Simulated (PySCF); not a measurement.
**Calculated NMR data**

Method: σ from GIAO-PBE0/pcSseg-1, coordinates at the GFN2-xTB level, in PySCF (gas phase, fast rotation and ring inversion assumed for equivalent nuclei, one conformer, non-relativistic).

Referencing at the same level of theory: 1H (σ = 31.72 ppm), 13C (σ = 186.93 ppm) vs TMS. Where no couplings were computed, multiplicities follow the n + 1 count of equivalent neighbours, and m marks all less simple cases (inequivalent or close neighbours, rings, F or P nearby). Shifts are as computed. Against solution values, carbons near 30 ppm lie about +3 ppm off and those near 130 ppm about +5 ppm. Of 1211 compounds with measured shifts, 218 miss one by over three times the rms of a fit or turn the order of signals round; such compounds aren't used in these exercises.

**1.** `C=C1CC[C@H]1c1ccccc1`, C$_{11}$H$_{12}$. 1H NMR (500 MHz, computed): δ 7.59 (m, 2H), 7.54 (m, 2H), 7.48 (m, 1H), 5.41 (br s, 1H), 5.15 (br s, 1H), 3.91 (m, 1H), 2.99 (m, 1H), 2.91 (m, 1H), 2.55 (m, 1H), 1.90 (m, 1H). 13C{1H} NMR (computed): δ 164.7 (C), 153.5 (C), 133.9 (CH), 133.6 (CH), 131.7 (CH), 116.6 (CH2), 51.2 (CH), 29.9 (CH2), 29.8 (CH2).

**2.** SMILES C/C(C=O)=C(/C=O)C[SiH2]Cl, C$_{6}$H$_{9}$ClO$_{2}$Si. 1H NMR (500 MHz, computed): δ 10.84 (s, 1H), 10.75 (s, 1H), 5.35 (t, 2H), 2.25 (s, 3H), 2.23 (t, 2H). 13C{1H} NMR (computed): δ 202.6, 191.3, 160.7, 154.1, 29.2, 13.4.

**3.** `C=C[C@@H]1CCc2ccccc21`, C$_{11}$H$_{12}$. 1H NMR (500 MHz, computed): δ 7.56 (m, 1H), 7.50 (m, 1H), 7.49 (m, 1H), 7.48 (m, 1H), 6.04 (m, 1H), 5.56 (m, 1H), 5.44 (m, 1H), 3.81 (m, 1H), 3.12 (m, 1H), 2.96 (m, 1H), 2.28 (m, 1H), 1.84 (m, 1H). 13C{1H} NMR (computed): δ 151.7, 151.6, 149.8, 132.3, 131.8, 130.2, 129.8, 122.2, 55.9, 37.9, 35.9.

Cost: 3 timed runs behind this (PBE0/pcSseg-1 NMR shielding; inputs of 19 to 23 atoms) needed 48 s to 3.2 min of wall time each, on one thread of Intel Xeon at 2.5 GHz (where recorded). Some hosts were shared with other jobs.
